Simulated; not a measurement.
Consider the redistribution: `C[CH](C)[MgH]` + `C[O][Zn][F]` → `[CH3][MgH]` + `CC(C)[O][Zn][F]`.

Calculated with an electronic-structure code (gas phase, PBE0-D4/def2-TZVP geometries, no zero-point term in ΔE). CCSD(T)/CBS is the MP2 limit (def2-TZVPP, def2-QZVPP) plus CCSD(T) − MP2 in def2-TZVPP, frozen cores. DFT in def2-TZVPP. For Mg outer-core shells are correlated without core-valence functions, which leaves a few kJ/mol of doubt a bond. Scalar relativity is left out up to krypton. One conformer a species, not always the lowest.

`C[CH](C)[MgH]`:

Cartesian coordinates in Å:
```
C -0.857 -1.073 -0.269
C 0.035 -0.045 0.425
C 1.357 0.103 -0.326
Mg -0.940 1.805 0.740
H -1.778 -1.278 0.286
H -1.153 -0.748 -1.273
H -0.341 -2.037 -0.398
H 0.267 -0.435 1.427
H 1.862 -0.867 -0.454
H 1.213 0.508 -1.334
H 2.064 0.762 0.188
H -1.729 3.305 0.988
```

`C[O][Zn][F]`:

Cartesian coordinates in Å:
```
C -0.376 -0.991 0.061
O -0.372 0.294 0.626
Zn 0.538 1.672 0.026
F 1.386 3.108 -0.467
H -0.754 -1.001 -0.969
H 0.617 -1.459 0.062
H -1.039 -1.623 0.661
```

`[CH3][MgH]`:

```xyz
6

C    -0.731   -0.130    0.222
Mg    1.233    0.220   -0.375
H    -0.813   -0.247    1.308
H    -1.139   -1.041   -0.229
H    -1.397    0.692   -0.061
H     2.846    0.506   -0.865
```

`CC(C)[O][Zn][F]`:

```xyz
13

C    -1.348   -0.408   -0.236
C    -0.211    0.579   -0.417
C     1.026   -0.086   -0.990
O     0.080    1.254    0.784
Zn    0.650    0.399    2.218
F     1.217   -0.318    3.700
H    -1.044   -1.219    0.439
H    -1.642   -0.863   -1.185
H    -2.219    0.088    0.196
H    -0.539    1.359   -1.119
H     0.828   -0.529   -1.970
H     1.836    0.638   -1.093
H     1.366   -0.893   -0.327
```

```
          species  r2SCAN-D4 energy (Eh)
  `C[CH](C)[MgH]`             -319.11068
    `C[O][Zn][F]`            -1994.38207
     `[CH3][MgH]`             -240.51863
`CC(C)[O][Zn][F]`            -2073.00401
```

(1) Work out ΔE.

Largest T1 diagnostic among the species: 0.017.

## Answers

(1) ΔE = (-240.51863) + (-2073.00401) − (-319.11068) − (-1994.38207) = -0.02989 Eh = -18.8 kcal/mol. CCSD(T)/CBS gives -17.5 kcal/mol.

In def2-TZVPP, CCSD(T) changes the Hartree–Fock value by −1.2 kcal/mol (the triples alone add −0.4 kcal/mol) and MP2 by −1.1 kcal/mol. The D4 term adds −0.9 kcal/mol with B3LYP and −0.5 kcal/mol with PBE0; it sums over pairs of atoms, weighted by their polarisabilities, and B3LYP, whose exchange is more repulsive, gets the larger term.

B3LYP here is the variant with VWN-RPA as its local correlation; programs differ in this.

Wall-clock times of runs on species here (6 to 13 atoms): PBE0-D4/def2-TZVPP single point (4 runs), 0.55 to 13 s each on 2 to 4 threads, plus one NVIDIA H100 GPU for one of the runs; r2SCAN-D4/def2-TZVPP single point (4 runs), 1.1 to 43 s each on 2 to 4 threads, plus one NVIDIA H100 GPU for one of the runs; CCSD(T)/def2-QZVPP single point, 40 s on 4 threads; PBE0-D4/def2-TZVP relaxation (4 runs), 2.3 s to 6.3 min each on 2 to 4 threads, plus one NVIDIA H100 GPU for one of the runs; CCSD(T)/def2-TZVPP single point (2 runs), 2.9 s to 3.3 min each on 4 threads; PBE0-D4/def2-TZVP vibrational analysis (2 runs), 11 s to 5.2 min each on 4 threads. They ran on various AMD EPYC, Arm Neoverse and Intel Xeon processors (where recorded). Some hosts and some GPUs were shared, and the program was a development build.
